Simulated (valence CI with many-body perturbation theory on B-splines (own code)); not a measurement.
**E1 transitions of At⁵³⁺**

Computed by relativistic CI+MBPT: four valence electrons over a frozen Dirac-Fock core [Ar] 3d10, a basis of 11 s, 11 p, 10 d, 8 f, 5 g, 2 h functions for each j, with the one-electron correlation potential Σ1 (screened to all orders), the two-electron term Σ2, the three-electron term Σ3, Breit, model QED; selected single and double excitations, second order for the rest, scaled by the run's own slope (own B-spline code, finite nucleus).

The last digits are not significant, and no measured levels were compared; by estimate large intervals hold to a few tenths of a per cent, small ones and those within an open d or f shell to about a per cent. Among the levels kept, up to 420 cm⁻¹ of a level comes from second order outside the variational space, and about a tenth of that is noise between levels of different J, which matters for small intervals.

Lines 201 to 250 of 576 in falling wavelength, among levels below 75.576 Ry, chosen from the strongest by gf and those to the six lowest levels. Wavelengths and rates use the calculated energies. Electric multipoles are in the length gauge, E1 and E2 with the static RPA response of the core. Weak lines are less certain than strong ones. Lines between different terms over intervals too small for the method are left out, as are lines whose strength nearly cancels. Where a level lies close to another of its J and parity, the split of strength between their lines is uncertain. The highest levels of a list are the least certain.

Levels are named by their leading jj configuration (3d3/2^4 stands for four electrons in 3d with j = 3/2), which in mixed levels can hold well under half, so a name can repeat and another be missing. Letters in brackets count levels of one name in rising energy.

```
λ vac (Å)                           Upper                           Lower   A (s⁻¹)  S (a.u.) with core polarisation  S without
    50.29          (4s^2 4p1/2 4f5/2) J=2          (4s^2 4p1/2 4d3/2) J=1  2.06e+11                         6.47e-02   6.76e-02
    50.22          (4s^2 4p3/2 4d5/2) J=1              (4s^2 4p3/2^2) J=0  6.26e+11                         1.17e-01   1.23e-01
    50.19  (4s 4p1/2 4p3/2 4d5/2) J=3 [d]      (4s 4p1/2 4p3/2^2) J=2 [b]  8.38e+11                         3.66e-01   3.84e-01
    50.17  (4s 4p1/2 4d3/2 4d5/2) J=2 [d]  (4s 4p1/2 4p3/2 4d3/2) J=1 [c]  9.80e+10                         3.05e-02   3.20e-02
    50.13       (4p1/2^2 4p3/2 4d5/2) J=3           (4p1/2^2 4p3/2^2) J=2  8.49e+11                         3.70e-01   3.87e-01
    50.11  (4s 4p1/2 4p3/2 4d5/2) J=2 [c]      (4s 4p1/2 4p3/2^2) J=1 [a]  3.50e+11                         1.09e-01   1.14e-01
    50.02  (4s 4p1/2 4p3/2 4d5/2) J=1 [b]          (4s 4p1/2 4p3/2^2) J=0  3.76e+11                         6.97e-02   7.32e-02
    50.02  (4s 4p1/2 4p3/2 4d5/2) J=2 [d]      (4s 4p1/2 4p3/2^2) J=1 [b]  7.27e+11                         2.24e-01   2.35e-01
    50.01  (4s 4p1/2 4p3/2 4f7/2) J=4 [a]  (4s 4p1/2 4p3/2 4d3/2) J=3 [b]  1.01e+11                         5.62e-02   5.88e-02
    49.92  (4s 4p1/2 4p3/2 4d5/2) J=3 [a]      (4s 4p1/2 4p3/2^2) J=2 [a]  3.94e+11                         1.69e-01   1.77e-01
    49.91  (4s 4p1/2 4d3/2 4d5/2) J=1 [a]  (4s 4p1/2 4p3/2 4d3/2) J=1 [a]  3.13e+11                         5.77e-02   6.05e-02
    49.88      (4s 4p1/2 4d5/2^2) J=4 [a]  (4s 4p1/2 4p3/2 4d5/2) J=3 [a]  3.37e+11                         1.86e-01   1.95e-01
    49.87  (4s 4p1/2 4p3/2 4f5/2) J=1 [c]  (4s 4p1/2 4p3/2 4d3/2) J=0 [b]  2.49e+11                         4.58e-02   4.79e-02
    49.87  (4s 4p1/2 4p3/2 4f5/2) J=2 [d]  (4s 4p1/2 4p3/2 4d3/2) J=1 [d]  2.72e+11                         8.32e-02   8.72e-02
    49.86  (4s 4p1/2 4d3/2 4d5/2) J=1 [a]  (4s 4p1/2 4p3/2 4d3/2) J=0 [a]  2.74e+11                         5.03e-02   5.27e-02
    49.80  (4s 4p1/2 4p3/2 4f7/2) J=3 [c]  (4s 4p1/2 4p3/2 4d3/2) J=2 [d]  1.33e+11                         5.68e-02   5.95e-02
    49.77      (4s 4p1/2 4d5/2^2) J=2 [a]  (4s 4p1/2 4p3/2 4d5/2) J=2 [a]  3.20e+11                         9.75e-02   1.02e-01
    49.70          (4s 4p1/2 4d5/2^2) J=3  (4s 4p1/2 4p3/2 4d5/2) J=4 [b]  6.10e+10                         2.58e-02   2.72e-02
    49.68      (4s 4p3/2^2 4d5/2) J=2 [a]                (4s 4p3/2^3) J=2  6.22e+11                         1.88e-01   1.98e-01
    49.66  (4s 4p1/2 4p3/2 4d5/2) J=2 [d]      (4s 4p1/2 4p3/2^2) J=2 [b]  1.44e+11                         4.34e-02   4.57e-02
    49.58  (4s 4p1/2 4d3/2 4d5/2) J=2 [d]  (4s 4p1/2 4p3/2 4d3/2) J=1 [b]  1.22e+11                         3.68e-02   3.85e-02
    49.42  (4s 4p1/2 4p3/2 4f7/2) J=3 [a]  (4s 4p1/2 4p3/2 4d3/2) J=2 [c]  1.33e+11                         5.54e-02   5.80e-02
    49.33          (4s 4p1/2 4d5/2^2) J=0  (4s 4p1/2 4p3/2 4d5/2) J=1 [a]  4.39e+11                         2.60e-02   2.73e-02
    49.32          (4s^2 4p3/2 4f5/2) J=3          (4s^2 4p3/2 4d3/2) J=2  5.11e+11                         2.12e-01   2.22e-01
    49.26  (4s 4p1/2 4p3/2 4d5/2) J=2 [d]      (4s 4p1/2 4p3/2^2) J=1 [a]  2.76e+11                         8.13e-02   8.54e-02
    49.16          (4s 4p1/2 4d5/2^2) J=3  (4s 4p1/2 4p3/2 4d5/2) J=3 [b]  1.08e+11                         4.44e-02   4.66e-02
    49.15      (4s 4p1/2 4d5/2^2) J=2 [b]  (4s 4p1/2 4p3/2 4d5/2) J=2 [b]  2.10e+11                         6.14e-02   6.45e-02
    49.12  (4s 4p1/2 4p3/2 4f5/2) J=3 [b]  (4s 4p1/2 4p3/2 4d3/2) J=2 [c]  2.08e+11                         8.52e-02   8.92e-02
    49.06          (4s^2 4p3/2 4f5/2) J=2          (4s^2 4p3/2 4d3/2) J=1  3.63e+11                         1.06e-01   1.11e-01
    49.06  (4s 4p1/2 4p3/2 4f5/2) J=1 [b]  (4s 4p1/2 4p3/2 4d3/2) J=2 [c]  1.69e+11                         2.95e-02   3.09e-02
    48.87  (4s 4p1/2 4p3/2 4d5/2) J=4 [c]          (4s 4p1/2 4p3/2^2) J=3  5.77e+11                         2.99e-01   3.14e-01
    48.83  (4s 4p1/2 4p3/2 4d5/2) J=3 [b]      (4s 4p1/2 4p3/2^2) J=2 [a]  3.54e+11                         1.43e-01   1.50e-01
    48.82      (4s 4p3/2^2 4d5/2) J=2 [c]                (4s 4p3/2^3) J=1  1.50e+12                         4.30e-01   4.51e-01
    48.81  (4s 4p1/2 4p3/2 4f5/2) J=3 [b]  (4s 4p1/2 4p3/2 4d3/2) J=3 [b]  6.98e+10                         2.80e-02   2.94e-02
    48.76          (4s 4p1/2^2 4d5/2) J=2          (4s 4p1/2^2 4p3/2) J=2  8.79e+10                         2.51e-02   2.64e-02
    48.75          (4s^2 4p3/2 4d5/2) J=3              (4s^2 4p3/2^2) J=2  1.23e+12                         4.92e-01   5.16e-01
    48.75  (4s 4p1/2 4p3/2 4f5/2) J=3 [d]  (4s 4p1/2 4p3/2 4d3/2) J=2 [d]  5.52e+11                         2.21e-01   2.32e-01
    48.73          (4s^2 4p3/2 4f5/2) J=1          (4s^2 4p3/2 4d3/2) J=0  1.55e+11                         2.65e-02   2.77e-02
    48.67  (4s 4p1/2 4p3/2 4f5/2) J=2 [b]  (4s 4p1/2 4p3/2 4d3/2) J=2 [c]  2.44e+11                         6.93e-02   7.27e-02
    48.61  (4s 4p1/2 4p3/2 4f7/2) J=4 [b]  (4s 4p1/2 4p3/2 4d3/2) J=3 [c]  7.90e+10                         4.03e-02   4.22e-02
    48.59      (4s 4p3/2^2 4d5/2) J=2 [b]                (4s 4p3/2^3) J=2  6.39e+11                         1.81e-01   1.90e-01
    48.55  (4s 4p1/2 4d3/2 4d5/2) J=3 [b]  (4s 4p1/2 4p3/2 4d3/2) J=3 [a]  6.78e+10                         2.68e-02   2.82e-02
    48.54          (4s^2 4p3/2 4f7/2) J=4          (4s^2 4p3/2 4d3/2) J=3  2.70e+11                         1.37e-01   1.44e-01
    48.53  (4s 4p1/2 4p3/2 4f5/2) J=2 [b]  (4s 4p1/2 4p3/2 4d3/2) J=1 [b]  1.43e+11                         4.02e-02   4.21e-02
    48.39              (4s^2 4d5/2^2) J=2          (4s^2 4p3/2 4d5/2) J=2  5.16e+11                         1.44e-01   1.51e-01
    48.33  (4s 4p1/2 4p3/2 4f7/2) J=3 [a]  (4s 4p1/2 4p3/2 4d3/2) J=2 [b]  1.31e+11                         5.11e-02   5.35e-02
    48.30  (4s 4p1/2 4d3/2 4d5/2) J=2 [b]  (4s 4p1/2 4p3/2 4d3/2) J=3 [a]  1.11e+11                         3.08e-02   3.24e-02
    48.23      (4s 4p1/2 4d5/2^2) J=4 [b]  (4s 4p1/2 4p3/2 4d5/2) J=3 [b]  6.08e+10                         3.03e-02   3.18e-02
    48.20          (4s 4p1/2 4d5/2^2) J=1  (4s 4p1/2 4p3/2 4d5/2) J=1 [a]  2.38e+11                         3.95e-02   4.15e-02
    48.15  (4s 4p1/2 4p3/2 4f5/2) J=4 [c]  (4s 4p1/2 4p3/2 4d3/2) J=3 [b]  5.96e+11                         2.96e-01   3.10e-01
```

Cost: a run of the calculation behind this took 2.8 min of wall time on one thread of Arm Neoverse V1. The host was shared with other jobs.
